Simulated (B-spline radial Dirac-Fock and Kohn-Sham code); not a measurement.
**Auger decay of the N7 hole in No²⁺**

System: nobelium as No²⁺, configuration [Rn] 5f14, inside a Watson sphere of charge -2 and radius 2.2 Å (a model of the Madelung potential; inside it an electron's potential energy is raised by 13.1 eV).

Input file task.json (cfg lists n, l and occupation; rrms is the nuclear radius in fm):

```json
{"items": [{
  "Z": 102,
  "q": 2,
  "cfg": [[1, 0, 2], [2, 0, 2], [2, 1, 6], [3, 0, 2], [3, 1, 6], [3, 2, 10], [4, 0, 2], [4, 1, 6], [4, 2, 10], [4, 3, 14], [5, 0, 2], [5, 1, 6], [5, 2, 10], [5, 3, 14], [6, 0, 2], [6, 1, 6]],
  "A": 259,
  "rrms": 5.8989,
  "watson": [-2, 2.2],
  "do": ["binding", "quiet", "decay"],
  "holes": ["K", "L1", "L2", "L3", "M1", "M2", "M3", "M4", "M5", "N1", "N2", "N3", "N4", "N5", "N6", "N7"]
}]}
```

Launch: `python xray_run.py task.json out`

Calculated with an atomic code on a B-spline grid, using independent-particle rates on relativistic LDA orbitals of the hole state (multipoles up to L = 3, Coulomb Auger matrix elements, transition energies from Dirac-Fock). Kinetic energies are configuration averages from the vacuum level; the two-hole energies are estimated from single-hole states.

```csv
transition,kinetic energy (eV),width (meV),share (%)
N7-O3O3,4.24,14.6,1.3
N7-O2O5,41.54,4.22,0.4
N7-O1O6,100.4,12.9,1.2
N7-O1O7,102.9,79.6,7.4
N7-O3O4,134.7,65.7,6.1
N7-O3O5,152.6,129,11.9
N7-O2O7,190.9,69.5,6.4
N7-O3P1,237.3,3.81,0.4
N7-O4O5,280.8,11.2,1.0
N7-O3O6,297.4,16.6,1.5
N7-O5O5,297.5,6.69,0.6
N7-O3O7,300.2,123,11.4
N7-O4O7,429.7,107,10.0
N7-O5O6,443.6,9.34,0.9
N7-O5O7,447.1,140,13.0
N7-O7P1,530.7,12.7,1.2
N7-O7P2,559.8,10.9,1.0
N7-O7P3,578.7,15.6,1.4
N7-O6O7,591.7,109,10.1
N7-O7O7,594.3,112,10.4
```

The listed channels hold 98 % of the non-radiative rate. Summed by principal shells, of 1.08 eV in all: NOO 94.3 %, NOP 5.7 %.
